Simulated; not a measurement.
Reactions of C2H8Si, SMILES `C[SiH2]C`.

Isolated molecules relaxed with PBE0-D4/def2-TZVP; ΔE leaves out vibrations. CCSD(T)/CBS is the MP2 limit (def2-TZVPP, def2-QZVPP) plus CCSD(T) − MP2 in def2-TZVPP, frozen cores. This one scheme is used for every species. Functionals use def2-TZVPP. Triplets are unrestricted, without spin–orbit coupling. For As, Ge, Se outer-core shells are correlated without core-valence functions, which leaves a few kJ/mol of doubt a bond. Scalar relativity is left out up to krypton. One conformer a species, not always the lowest.

```tsv
reaction	ωB97X-V (kJ/mol)
`C[SiH2]C` + `CBS` → `CBS[SiH2]C` + CH₄	-61
`C[SiH2]C` + `CC(C)S` → `C[SiH2]C(C)S` + `CC`	16
`C[SiH2]C` + H₂ → `C[SiH3]` + CH₄	-29
`C[SiH2]C` + `F[BH][GeH2][F]` → `C[SiH2][GeH2][F]` + `CBF`	-49
`C[SiH2]C` + H₂O → `C[SiH2]O` + CH₄	-98
`C[SiH2]C` + `[OH][GeH2][SH]` → `C[S][GeH2][OH]` + `C[SiH3]`	59
`C[SiH2]C` → `C[SiH3]` + `[CH2]` (triplet)	486
`C[SiH2]C` + `N[SiH3]` → `C[SiH2]N[SiH3]` + CH₄	-65
`C[SiH2]C` + `O[AsH2]` → `C[SiH2][AsH]O` + CH₄	-32
`C[SiH2]C` + `CC[Se]C` → `CC[Se][SiH2]C` + `CC`	-61
```

(1) Give the CCSD(T)/CBS values in the same order. (Best estimate.)

Largest T1 diagnostic: 0.013, for `F[BH][GeH2][F]`.

Results:

(1) Computed: -65, 16, -26, -49, -95, 59, 477, -68, -34, -64 kJ/mol.

Wall times of runs on species here: PBE0-D4/def2-TZVP vibrational analysis (19 runs), 0.15 s to 4.5 min each. They ran on 2 to 4 threads of various AMD EPYC, Arm Neoverse and Intel Xeon processors (where recorded). Some shared hosts; development build.
